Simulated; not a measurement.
Species: the rhenium ion Re4+. Configuration: [Xe] 4f14 5d3.

All-electron calculation, Dirac Kohn-Sham, PBE, spin-unpolarised, spherical densities, finite nucleus; open shells fill j = l - 1/2 first; Fermi nuclear charge, rms radius 5.3698 fm. Program: a radial shooting solver on a logarithmic mesh with Libxc functionals.

Energy parts (hartree):
total: -16711.6557
kinetic: 18889.2119
electron-nucleus: -41684.7876
Hartree: 6415.4835
exchange-correlation: -331.5636

Orbitals (lengths in bohr, moments of r in powers of bohr; <r^-3> diverges for s and p1/2):
| orbital | occ. | eigenvalue (hartree) | <r> | <r^-3> | small-component weight |
|---|---|---|---|---|---|
| 1s1/2 | 2 | -2630.397 | 0.01804 | - | 8.02e-02 |
| 2s1/2 | 2 | -457.1171 | 0.07559 | - | 1.82e-02 |
| 2p1/2 | 2 | -437.5602 | 0.06246 | - | 1.83e-02 |
| 2p3/2 | 4 | -384.6553 | 0.07054 | 17110 | 1.65e-02 |
| 3s1/2 | 2 | -107.0768 | 0.1969 | - | 6.01e-03 |
| 3p1/2 | 2 | -98.32539 | 0.1870 | - | 5.96e-03 |
| 3p3/2 | 4 | -86.83597 | 0.2019 | 3891 | 5.43e-03 |
| 3d3/2 | 4 | -72.10518 | 0.1765 | 674.2 | 5.32e-03 |
| 3d5/2 | 6 | -69.61099 | 0.1811 | 570.6 | 5.17e-03 |
| 4s1/2 | 2 | -23.63281 | 0.4405 | - | 1.99e-03 |
| 4p1/2 | 2 | -19.97740 | 0.4450 | - | 1.90e-03 |
| 4p3/2 | 4 | -17.29721 | 0.4784 | 908.7 | 1.70e-03 |
| 4d3/2 | 4 | -11.28843 | 0.4934 | 138.6 | 1.50e-03 |
| 4d5/2 | 6 | -10.79314 | 0.5047 | 114.8 | 1.45e-03 |
| 4f5/2 | 6 | -3.22949 | 0.5742 | 21.62 | 1.05e-03 |
| 4f7/2 | 8 | -3.13695 | 0.5828 | 20.59 | 1.03e-03 |
| 5s1/2 | 2 | -4.73512 | 1.030 | - | 4.62e-04 |
| 5p1/2 | 2 | -3.61819 | 1.122 | - | 3.88e-04 |
| 5p3/2 | 4 | -3.20112 | 1.213 | 139.8 | 3.36e-04 |
| 5d3/2 | 3 | -1.70165 | 1.580 | 12.93 | 1.96e-04 |
| 5d5/2 | 0 | -1.65639 | 1.618 | 10.60 | 1.87e-04 |
| 6s1/2 | 0 | -1.44907 | 2.396 | - | 1.01e-04 |
| 6p1/2 | 0 | -1.16791 | 2.710 | - | 8.14e-05 |
| 6p3/2 | 0 | -1.09436 | 2.874 | 25.47 | 7.45e-05 |

The highest occupied level is 5d3/2 at -46.304 eV. The density falls to 0.001 e/bohr^3 at r = 3.17 bohr.

Run time: the run behind this took 0.18 s on one thread (processor not recorded).
